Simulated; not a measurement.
Results of a calculation; reference values are marked as such.
Q: Level of theory: non-relativistic Kohn-Sham, exchange-only LDA, spin-polarised, spherical densities, point nucleus; open shells are filled with parallel spins first (spin-orbit coupling, left out, can overturn this in heavy ions) (a radial shooting solver on a logarithmic mesh with Libxc functionals). Response by self-consistent Sternheimer equations with the Hartree and adiabatic exchange-only LDA kernel. For heavy and open-shell atoms this level of theory can miss by tens of per cent. Estimate the static dipole polarisabilities of Cl ([Ne] 3s2 3p5) and O ([He] 2s2 2p4) and the C6 coefficients of the three pairs.

A: alpha = 17.01 and 6.689 bohr^3; C6 = 110.0 (Cl-Cl), 47.06 (Cl-O), 20.45 (O-O) hartree bohr^6.

Run times: of two timed runs behind this, the shorter took 0.25 s of wall time and the longer 0.45 s, on one thread (processor not recorded).
